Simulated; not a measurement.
## Energy profile

The step: CH₆AlN ([CH3][NH][AlH2]) + AsH₃ → AlAsH₄ ([AlH2][AsH2]) + CH₅N ([CH3][NH2]) (still joined by a long Al–N bond); bonds formed: N2–H6; dative contacts that become bonds: Al1–As7; bonds broken: H6–As7; bonds weakened to dative contacts: Al1–N2 (atoms numbered as in the saddle structure below).

Al1  (-0.347, 0.422, 1.432)
N2  (0.621, -0.697, 0.256)
C3  (-0.035, -1.765, -0.486)
H4  (-1.875, 0.026, 1.605)
H5  (0.580, 1.062, 2.551)
H6  (0.638, 0.551, -0.694)
As7  (-0.147, 2.030, -0.610)
H8  (1.548, -0.975, 0.555)
H9  (-0.945, -1.376, -0.954)
H10  (-0.335, -2.610, 0.143)
H11  (0.605, -2.148, -1.287)
H12  (0.795, 3.189, -0.770)
H13  (-1.103, 2.292, -1.741)
(Å)

Electronic energies by CCSD(T) at an estimated basis limit (MP2 extrapolated from triple and quadruple zeta, plus CCSD(T) − MP2 in triple zeta), on PBE0-D4/def2-TZVP structures; CH9AlAsN, singlet; no counterpoise correction. Basis: def2-TZVPP and def2-QZVPP; cores frozen in the correlated methods. Filled d shells of the heavier atoms are correlated. The def2 sets are not built for correlating such inner shells, so the correlated values are less sure here. Extrapolation: Hartree–Fock as exp(−7.88 √X), correlation as X^−2.97.

Question: Give the profile in kJ/mol, counted from the separated reactants. (Judge from chemistry; the value comes from the calculation.)

Answer: By the calculation:
| point | kJ/mol |
| --- | --- |
| separated: CH6AlN (linked as [CH3][NH][AlH2]; Al1, N2, C3, H4, H5, H8, H9, H10, H11; singlet) + AsH3 (H6, As7, H12, H13; singlet) | 0.0 |
| start structure | -26.9 |
| saddle | 62.5 |
| end structure | -103.9 |
| separated: AlAsH4 (linked as [AlH2][AsH2]; Al1, H4, H5, As7, H12, H13; singlet) + CH5N (linked as [CH3][NH2]; N2, C3, H6, H8, H9, H10, H11; singlet) | 36.9 |

T1 diagnostic: at most 0.013.

For scale, one of the runs: CCSD(T)/def2-TZVPP, 278 basis functions, launched by `dft run in.yaml --threads 8 --pin off --events-out ev --progress --plain --max-ram 19148MiB`. The run took 2.3 min on 8 CPU threads of a Oxide Virtual Turin-like (shared host), with 7.7 GiB of host memory at its peak.
